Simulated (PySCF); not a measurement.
H₃BF₃N, charge -1, doublet, at the geometry of the source list (a state made from the parent by changing its charge; the spin is typed, not shown lowest) (in this run its highest filled SCF level lies above zero, so its values depend strongly on the basis, on diffuse functions most of all). Base run: PySCF with HF/def2-SVP.

PySCF was given this input:
```python
from pyscf import gto, scf

mol = gto.M(
    atom='''
B    -0.104500    0.529800    0.669800
F     1.153000    0.886400    1.006100
F    -0.732100   -0.228200    1.593500
F    -0.854300    1.538300    0.177300
N     0.105400   -0.534300   -0.675500
H    -0.511300   -0.228500   -1.423200
H    -0.133000   -1.476200   -0.377300
H     1.076800   -0.487300   -0.970700
''',
    basis='def2-svp',
    charge=-1,
    spin=1,
    verbose=5,
)

mf = scf.UHF(mol)
mf.kernel()
```

The base run was repeated with changes; each row names its change, and settings that it needs were set with it.

```csv
change,ΔE vs base (kcal/mol),<S^2>,SCF cycles
base,0.000,0.754,11
reference = restricted open-shell,0.85,0.750,9
charge = 0; multiplicity = 1,-75.6,0.000,9
charge = -1; multiplicity = 4,227.9,3.760,30
charge = -2; multiplicity = 1,229.8,0.000,10
charge = -1; multiplicity = 6,516.1,8.764,28
charge = 1; multiplicity = 2,229.1,0.769,12
charge = 0; multiplicity = 3,148.5,2.010,12
```

Open shells are given as the SCF converged; they aren't shown to be the lowest states, and a large step between rows can be another state.

All states are at the same geometry, so the differences are vertical. Another spin state of an ion may lie lower. Anions depend strongly on diffuse functions, and one that lies above the neutral species isn't bound at this level. A row whose <S^2> is well above S(S+1) is a mixture of spin states.
